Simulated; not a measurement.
Reaction (formal exchange of groups at a C–C bond): `C=C(CC)C(=O)O` + `C=C(C)I` → `C/C=C(\C)I` + `C=C(C)C(=O)O`

Computed with an electronic-structure code on PBE0-D4/def2-TZVP structures; ΔE is electronic, products minus reactants. CCSD(T)/CBS adds triple-zeta CCSD(T) − MP2 to the extrapolated MP2 energy (def2 sets, frozen cores). DFT in def2-TZVPP. B3LYP here is the variant with VWN-RPA as its local correlation; programs differ in this. Elements past krypton have def2 core potentials. For I outer-core shells are correlated without core-valence functions, which leaves a few kJ/mol of doubt a bond. One conformer a species, not always the lowest.

```json
{"level": "B3LYP-D4", "ΔE (kJ/mol)": "-6.3"}
{"level": "B2PLYP", "ΔE (kJ/mol)": "-6.2"}
{"level": "r2SCAN", "ΔE (kJ/mol)": "-7.6"}
{"level": "B3LYP", "ΔE (kJ/mol)": "-7.5"}
{"level": "HF/def2-TZVPP", "ΔE (kJ/mol)": "-2.1"}
{"level": "MP2/def2-QZVPP", "ΔE (kJ/mol)": "-4.9"}
{"level": "MP2/CBS(def2)", "ΔE (kJ/mol)": "-5.1"}
{"level": "CCSD/CBS(def2)", "ΔE (kJ/mol)": "-3.4"}
```

Task: What does CCSD(T)/CBS give? (Estimate.)

Result: The calculation gave: -3.9 kJ/mol. The listed levels differ from it by -2.4, -2.3, -3.7, -3.6, 1.8, -1.0, -1.2, 0.5 kJ/mol.

Largest T1 diagnostic among the species: 0.014.

CCSD(T)/CBS has its own doubt, a few kJ/mol and more with outer-core shells, so smaller differences from it don't rank the levels.

Wall times of runs on species here: PBE0-D4/def2-TZVP vibrational analysis (3 runs), 1.8 to 3.1 min each. They ran on 2 to 4 threads of various AMD EPYC and Intel Xeon processors, plus one NVIDIA H100 GPU for one of the runs. Shared hosts and GPUs; development build.
